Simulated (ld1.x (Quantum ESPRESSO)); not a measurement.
manganese ultrasoft: all-electron and pseudo phase curves

```
Element                 : manganese
Generator               : ld1.x (Quantum ESPRESSO) 7.5
Type                    : ultrasoft
Functional              : PBE
Relativity              : fully relativistic
Frozen core             : [Ne]
Valence charge          : 15
Reference configuration : 3s2 3p6 3d5 4s1.75 4p0.25
Partial waves           : 3s (bound): rcut 1.35, rcutus 1.70 bohr; 4s (bound): rcut 1.35, rcutus 1.70 bohr; 3p (bound): rcut 1.35, rcutus 1.50 bohr; 4p (bound): rcut 1.35, rcutus 1.50 bohr; 3d (bound): rcut 1.70, rcutus 1.80 bohr; 3d channel at 2.1 Ry: rcut 1.70, rcutus 1.80 bohr
Local potential         : all-electron potential smoothed inside 1.75 bohr (lloc = -1)
Core correction         : a·sin(br)/r model core inside 1.55 bohr
Augmentation charge     : PSQ, radius 1.30 bohr
```

Open shells are filled in proportion to 2j + 1 (rel_dist='average').

The phase is arctan(r·u′/u) with u = r·R(r), unwrapped; energies in Ry, scanned from -8 to 5 Ry. A pole is an energy at which the radial function vanishes at the test radius. The pseudo phase is shifted by a multiple of π to meet the all-electron one at the reference energy, and phase errors are pseudo minus all-electron; the curves can meet again beyond the range given. Levels narrower than the energy grid can be missing from the lists of poles.

```csv
channel,radius (bohr),reference energy (Ry),"poles, all-electron","poles, pseudo",unbroken range about the reference energy with phases within 0.05 rad,phase error 1 Ry above the reference energy (rad)
s,1.94,-0.40,-6.22,"-6.22, 3.54",below 0.6,-0.047
p1/2,1.94,-0.12,-3.90,-3.90,the whole range,-0.001
p3/2,1.94,-0.12,-3.80,-3.80,the whole range,-0.001
d3/2,1.94,-0.53,0.01,0.01,below 3.6,+0.001
d5/2,1.94,-0.52,0.03,0.03,below 3.6,+0.001
```

Phases in the p3/2 channel:

```tsv
E (Ry)	all-electron	pseudo
-8.00	1.369	1.369
-7.52	1.360	1.360
-7.04	1.349	1.349
-6.56	1.336	1.336
-6.08	1.318	1.318
-5.60	1.293	1.293
-5.12	1.249	1.249
-4.64	1.134	1.133
-4.16	-0.451	-0.451
-3.68	-1.632	-1.632
-3.20	-1.740	-1.740
-2.72	-1.792	-1.792
-2.24	-1.831	-1.831
-1.76	-1.869	-1.869
-1.28	-1.911	-1.911
-0.80	-1.964	-1.964
-0.32	-2.034	-2.034
0.16	-2.133	-2.133
0.64	-2.289	-2.289
1.12	-2.552	-2.553
1.60	-2.995	-2.999
2.08	-3.553	-3.560
2.56	-3.976	-3.983
3.04	-4.224	-4.231
3.52	-4.372	-4.378
4.00	-4.467	-4.473
4.48	-4.533	-4.539
4.96	-4.582	-4.588
```

Run time: the calculation behind this took 1.9 s on one thread (processor not recorded).
